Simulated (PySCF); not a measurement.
Choosing a molecule for a target property.

Each SMILES stands for a single optimised conformer of the isolated species, non-relativistic unless stated; the electronic structure was computed with PySCF and density fitting.

Dipoles, sizes and rotational constants follow the conformer. The torsions of the flexible species, by atom-mapped SMILES:
- `[CH2:1]=[CH:2][P@:3](=[S:4])([CH2:5][CH3:6])[C:7](=[CH2:8])[CH3:9]`: C1–C2–P3–S4 -50°, C2–P3–C5–C6 -179°, C2–P3–C7–C8 36°
- `[CH2:1]=[C:2]([CH3:3])[P:4]([CH2:5][CH3:6])[CH2:7][CH2:8][CH3:9]`: C1–C2–P4–C5 118°, C2–P4–C5–C6 -69°, C2–P4–C7–C8 73°, P4–C7–C8–C9 177°
- `[CH3:1][C:2]([CH3:3])([CH3:4])[n:5]1[cH:6][p:7][c:8]([Cl:9])[n:10]1`: C1–C2–N5–C6 180°
- `[CH2:1]=[CH:2][P:3]([CH3:4])([CH3:5])([CH:6]=[CH2:7])[CH2:8][CH3:9]`: C1–C2–P3–C4 114°, C2–P3–C6–C7 -163°, C2–P3–C8–C9 -55°
- `[CH2:1]=[CH:2][C@@H:3]1[C@H:4]([CH2:5][CH3:6])[CH2:7][P@@H:8]1=[S:9]`: C1–C2–C3–C4 -127°, C3–C4–C5–C6 177°
- `[CH2:1]=[CH:2][CH2:3][P@@:4]([CH3:5])(=[CH:6][CH3:7])[CH2:8][CH3:9]`: C1–C2–C3–P4 -95°, C2–C3–P4–C5 57°, C3–P4–C8–C9 174°

Question: Wanted: HOMO energy below -6.7 eV (PBE0/pcSseg-1) and smallest rotational constant below 0.8 GHz (GFN2-xTB), at GFN2-xTB geometries. Which candidate meets both?
A. `C=C[P@](=S)(CC)C(=C)C`
B. `CCCP(C(C)=C)CC`
C. `CC(C)(C)n1cpc(Cl)n1`
D. `C=C[C@@H]1[C@H](CC)C[P@@H]1=S`
E. `C(=C)P(CC)(C)(C=C)C`

Answer: C. Computed values:
```
                      species  HOMO energy  smallest rotational constant
          CC(C)(C)n1cpc(Cl)n1     -6.90 eV                     0.525 GHz
C=C[C@@H]1[C@H](CC)C[P@@H]1=S     -6.60 eV                     0.592 GHz
               CCCP(C(C)=C)CC     -6.47 eV                     0.696 GHz
        C=C[P@](=S)(CC)C(=C)C     -6.35 eV                     0.934 GHz
          C(=C)P(CC)(C)(C=C)C     -5.55 eV                     1.019 GHz
```

Question: Wanted: dipole moment between 1 D and 3 D (PBE0/pcSseg-1) and HOMO–LUMO gap below 6 eV (PBE0/pcSseg-1), at GFN2-xTB geometries. Which candidate meets both?
A. `C=CP(C)(C)(C=C)CC`
B. `C=CC[P@@](C)(=CC)CC`
C. `F[SiH](F)F`
D. `C=C[P@](=S)(CC)C(=C)C`
E. `CC(C)(C)n1cpc(Cl)n1`

Answer: B. Computed values:
```csv
species,dipole moment,HOMO–LUMO gap
C=CP(C)(C)(C=C)CC,0.18 D,5.23 eV
F[SiH](F)F,2.00 D,12.88 eV
C=CC[P@@](C)(=CC)CC,2.24 D,4.58 eV
C=C[P@](=S)(CC)C(=C)C,4.26 D,5.49 eV
CC(C)(C)n1cpc(Cl)n1,4.52 D,6.20 eV
```

Run times: 7 timed runs behind this (PBE0/pcSseg-1 NMR shielding; inputs of 5 to 26 atoms) took 3.1 s to 2.8 min of wall time each (median 67 s), on one thread of various Arm Neoverse processors (where recorded). Some hosts were shared with other jobs.
